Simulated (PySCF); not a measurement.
Someone meant to run PySCF with DF-R2SCAN/def2-SV(P) on Cl$_{5}$Ta, charge -1, doublet, geometry from GFN2-xTB (such geometries of metal compounds can be far from the true shape) (the multiplicity is a formal guess) (core potentials on Ta) (in this run its highest filled SCF level lies above zero, so its values depend strongly on the basis, on diffuse functions most of all).

The PySCF input:
```python
from pyscf import gto, scf, dft

mol = gto.M(
    atom='''
Ta    0.051447    0.042078   -0.036447
Cl    1.739074   -0.590138    1.590680
Cl   -1.619726    0.687750   -1.675230
Cl    0.075862    2.185137    0.776983
Cl    1.133469   -1.196055   -1.633701
Cl   -1.549601   -1.267380    1.097773
''',
    basis='6-311g**',
    charge=-1,
    spin=1,
    verbose=4,
)

mf = dft.UKS(mol)
mf.xc = 'r2scan'
mf = mf.density_fit(auxbasis='def2-universal-jkfit')
mf.kernel()
mf.analyze()
```

Output, abridged:

```
Traceback (most recent call last):
  File "site-packages/pyscf/gto/basis/__init__.py", line 718, in load
  File "site-packages/pyscf/gto/basis/parse_nwchem.py", line 102, in load
pyscf.lib.exceptions.BasisNotFoundError: Basis set not found for Ta

During handling of the above exception, another exception occurred:

Traceback (most recent call last):
  File "site-packages/pyscf/gto/basis/__init__.py", line 737, in load
  File "site-packages/basis_set_exchange/api.py", line 246, in get_basis
KeyError: 'Element ta (Z=73) not found in basis 6-311g** version 0'

During handling of the above exception, another exception occurred:

Traceback (most recent call last):
  File "input.py", line 3, in <module>
  File "site-packages/pyscf/gto/mole.py", line 119, in M
  File "site-packages/pyscf/gto/mole.py", line 2563, in build
  File "site-packages/pyscf/gto/mole.py", line 458, in format_basis
  File "site-packages/pyscf/gto/mole.py", line 493, in converter
  File "site-packages/pyscf/gto/mole.py", line 486, in load
  File "site-packages/pyscf/gto/basis/__init__.py", line 740, in load
pyscf.lib.exceptions.BasisNotFoundError: Basis set not found for Ta in 6-311g**
```

**Question.** What went wrong, and how is it mended?

**Answer.** 6-311G** has no functions for one of the elements. The program stops before any SCF cycle: `pyscf.lib.exceptions.BasisNotFoundError: Basis set not found for Ta in 6-311g**`. Mend: use a set that covers all elements, such as def2-SV(P).
```diff
 ''',
-    basis='6-311g**',
+    basis='def2-sv(p)',
+    ecp={'Ta': 'def2-sv(p)'},
     charge=-1,
```
The mended run converges to -2357.56849 Eh.
